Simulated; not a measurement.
The numbers below are computed, except where a source is named.
Cm XVIII, configuration [Xe] 4f14 5d10 6s1 (the NIST ground configuration). Code: a radial shooting solver on a logarithmic mesh with Libxc functionals. Model: non-relativistic Kohn-Sham, BLYP, spin-polarised, spherical densities, point nucleus; open shells are filled with parallel spins first (spin-orbit coupling, left out, can overturn this in heavy ions); relativity is left out, which matters for an element this heavy.

Radial electron density D(r) = 4 pi r^2 rho(r):

r (bohr)   D(r) (e/bohr)  spin D(r)
0.0006021          2.596   0.000757
0.0007966          4.378    0.00128
0.001063           7.400    0.00215
0.001406           12.13    0.00352
0.001875           19.72    0.00569
0.002481           30.73    0.00880
0.003309           46.66     0.0132
0.004378           66.62     0.0183
0.005839           89.86     0.0233
0.007726           110.6     0.0256
0.01031            123.4     0.0221
0.01363            123.5     0.0119
0.01819            116.9   0.000645
0.02406            120.5    0.00497
0.03209            146.6     0.0362
0.04246            175.8     0.0641
0.05664            175.1     0.0345
0.07494            156.3   -0.00493
0.09995            166.5     0.0747
0.1322             172.8      0.115
0.1764             130.2   -0.00367
0.2334             121.8      0.155
0.3113             128.7      0.157
0.4118             74.36     0.0365
0.5493             42.19      0.473
0.7268             37.66     0.0445
0.9694             16.79      0.548
1.283              3.858       1.31
1.711             0.5859      0.475
2.263            0.03680     0.0357
3.019          0.0003620   0.000361

D(r) has 4 maxima, at r = 0.0118, 0.0486, 0.120, 0.283 bohr, and minima at 0.0200, 0.0799, 0.209 bohr, inside which lie 1.91, 11.45, 30.90 electrons.

Time and hardware: the run behind this needed 0.33 s on one thread (processor not recorded).
